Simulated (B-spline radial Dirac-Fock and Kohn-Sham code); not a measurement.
Dipole and non-dipole photoemission parameters of Bh⁷⁺ 4d3/2

System: Bh⁷⁺ in the configuration [Rn] 5f14 (predicted ground configuration); threshold 1473.3 eV (orbital energy of the model). Model: Dirac-Hartree-Slater photoionisation with a Latter tail; cross sections with all multipoles, angular parameters from the dipole term and its interference with E2. Program: a radial atomic solver.

For linearly polarised light dσ/dΩ = σ/(4π) [1 + β P₂(cos θ) + (δ + γ cos²θ) sin θ cos φ], with θ from the polarisation vector and φ the angle between the beam and the projection of the electron momentum on the plane normal to the polarisation.

```csv
hν (eV),σ (kb),β,γ,δ
1800,148,-0.020,0.030,0.228
2530,97.1,0.618,0.149,0.043
2984.4,74.7,0.827,0.051,0.016
3290,63.1,0.927,-0.004,0.011
4630,32.2,1.183,-0.076,0.029
4680,31.5,1.189,-0.075,0.030
6550,14.8,1.340,0.095,0.065
8480,?,?,?,?
9251.7,6.22,1.420,0.500,0.103
12000,3.08,1.444,0.925,0.130
12400,2.81,1.445,0.985,0.134
13900,2.04,1.446,1.204,0.146
```

Question: Give the values at 8480 eV.

Answer: σ = 7.80 kb, β = 1.405, γ = 0.379, δ = 0.093.

Values without a named source are computed, but for edge energies of neutral atoms, which are taken from tables.
